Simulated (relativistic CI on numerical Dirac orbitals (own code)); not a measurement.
# Ra46+: sensitivity of the levels to the model

Base calculation: Dirac-Coulomb-Breit CI, separate exchange-only KLI orbitals for each configuration, QED by a radiative potential, unscaled Slater integrals.

Configurations in the expansion (outside the closed core [Ar] 3d10): 4s2 4p6 4d6, 4s2 4p6 4d5 4f, 4s2 4p5 4d7, 4s2 4p5 4d6 4f, 4s 4p6 4d7, 4s 4p6 4d6 4f, 4s2 4p6 4d5 5s, 4s2 4p6 4d4 4f 5s, 4s2 4p6 4d5 5d, 4s 4p6 4d6 5s, 4s2 4p6 4d5 6s, 4p6 4d8, 4p5 4d9, 4p5 4d8 4f, 4s2 4p6 4d4 5s2, 4s2 4p6 4d3 4f 5s2, 4s2 4p5 4d4 4f 5s2, 4s 4p6 4d4 4f 5s2. Double excitations out of closed p, d and f shells are left out; levels of such configurations are missing from the list, as are those of other unlisted configurations, and high levels can miss mixing partners.

Variants: (1) QED terms removed. Shifts of the energy above 4s2 4p6 4d6 3F_4, in cm⁻¹, for the lowest level and the first level of each name with at least 55 % of one term (blank where a level changes its place among those of its configuration and J or its character, or is not in the variant):

```
            Level     Base   Δ(1)
 4s2 4p6 4d6 3F_4        0      0
 4s2 4p6 4d6 3P_0   119595    -37
 4s2 4p6 4d6 5D_3   326576   -844
 4s2 4p6 4d6 3G_5   366164   -829
 4s2 4p6 4d6 3H_6   366522   -831
 4s2 4p6 4d6 3P_1   464155   -840
 4s2 4p6 4d6 3F_3   472891   -826
 4s2 4p6 4d6 5D_2   680248  -1669
 4s2 4p6 4d6 5D_0   694914  -1666
 4s2 4p6 4d6 3H_5   724645  -1672
 4s2 4p6 4d6 1I_6   739672  -1671
 4s2 4p6 4d6 1D_2   924086  -1647
 4s2 4p6 4d6 1S_0  1003977  -1667
4s2 4p5 4d7 5G°_6  2101076  +3066
```

At this charge energies of transitions that change n are usually good to better than 1 %, and those within a shell (Δn = 0) to a few per cent.

Ionisation energy from the two ground configurations alone: base 2477.22 eV. The NIST ASD value (theoretical) is 2477 eV.

LS names give the leading component of a level, which can be under half, so a name can repeat, a term be missing and a line seem to break the LS rules.

Time and hardware: of two timed runs behind this, the shorter took 8.2 s of wall time and the longer 9.8 s, on one thread of Arm Neoverse V2. The hosts were shared, so the times are rough.
